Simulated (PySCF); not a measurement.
Computed with B3LYP-D3(BJ)/def2-TZVP // BP86-D3(BJ)/def2-SVP (PySCF 2.14.0). All species are isolated molecules in the gas phase. One relaxed conformer stands for a flexible species; it need not be the lowest. B3LYP has the VWN-RPA correlation part, as in Gaussian. 

Reference species: [Cr(=O)2(OCH3)2] (neutral, multiplicity 1).

mean distance from the central atom to its bonded neighbours: 1.660 Å
coordination number: 4
charge on the central atom (Mulliken): 1.41 e

Changed species: [V(=O)(OCH3)3] (M = V, oxo; the reference has M = Cr, dioxo).

Problem. Predict the effect on the mean distance from the central atom to its bonded neighbours, coordination number and charge on the central atom (Mulliken).

Solution. the mean distance from the central atom to its bonded neighbours rises by 0.062 Å, to 1.722 Å; the coordination number hardly moves; the charge on the central atom (Mulliken) goes up by 0.09 e, to 1.50 e.
